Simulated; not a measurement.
Problem. The table gives one normalised radial function P(r) = r R(r) of Rf2+ in [Rn] 5f14 7s2 (r in bohr). Calculated with a radial shooting solver on a logarithmic mesh with Libxc functionals: scalar-relativistic Kohn-Sham, PBE, spin-polarised, spherical densities, finite nucleus; Fermi nuclear charge, rms radius 5.95 fm (estimated from 0.836 A^(1/3) + 0.57 fm).

r,P
0.0004819,0.0000
0.0006583,0.0000
0.0008994,0.0000
0.001229,0.0000
0.001679,0.0000
0.002293,0.0000
0.003133,0.0000
0.00428,0.0000
0.005847,0.0000
0.007988,0.0001
0.01091,0.0004
0.01491,0.0013
0.02037,0.0038
0.02783,0.0107
0.03801,0.0284
0.05193,0.0698
0.07095,0.1549
0.09693,0.3006
0.1324,0.4867
0.1809,0.6102
0.2471,0.4946
0.3376,0.0341
0.4613,-0.6140
0.6302,-1.0677
0.8609,-1.0840
1.176,-0.7893
1.607,-0.4396
2.195,-0.1874
2.999,-0.0584
4.097,-0.0118
5.597,-0.0013
7.646,-0.0001

Which n and l does it have? It may be an empty orbital.

Solution. n = 5, l = 3: the number of nodes gives n - l - 1 = 1, the rise at small r (about r^(l+1), flatter next to the nucleus through relativity) gives l, and the extent must fit the shell. The curve is that of 5f. 5f: eigenvalue -36.317 eV, 1 radial node at r = 0.344 bohr, <r> = 0.936 bohr, 90 % of the charge inside 1.47 bohr.

Run time: the run behind this took 0.36 s of wall time on one thread of Arm Neoverse V2. The host was shared with other jobs, which can slow a run.
